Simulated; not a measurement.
The numbers below are computed, except where a source is named.
The bohrium ion Bh3+, 104 electrons, occupied as [Hg] 5f14 6p5.75 6d4.25 (fractional occupations, a model configuration). Code: a radial shooting solver on a logarithmic mesh with Libxc functionals. Model: scalar-relativistic Kohn-Sham, PBE, spin-polarised, spherical densities, finite nucleus; open shells are filled with parallel spins first (spin-orbit coupling, left out, can overturn this in heavy ions); Fermi nuclear charge, rms radius 5.97 fm (estimated from 0.836 A^(1/3) + 0.57 fm).

X-ray form factor f0, the Fourier transform of the density (f0(0) = 104):

| sin(theta)/lambda (1/angstrom) | f0 (electrons) |
|---|---|
| 0.05 | 103.047 |
| 0.1 | 100.374 |
| 0.15 | 96.441 |
| 0.2 | 91.794 |
| 0.25 | 86.892 |
| 0.3 | 82.047 |
| 0.4 | 73.130 |
| 0.5 | 65.528 |
| 0.6 | 59.160 |
| 0.8 | 49.319 |
| 1 | 42.215 |
| 1.25 | 35.750 |
| 1.5 | 30.773 |
| 2 | 22.929 |

Run time: the run behind this took 0.47 s of wall time on one thread (processor not recorded).
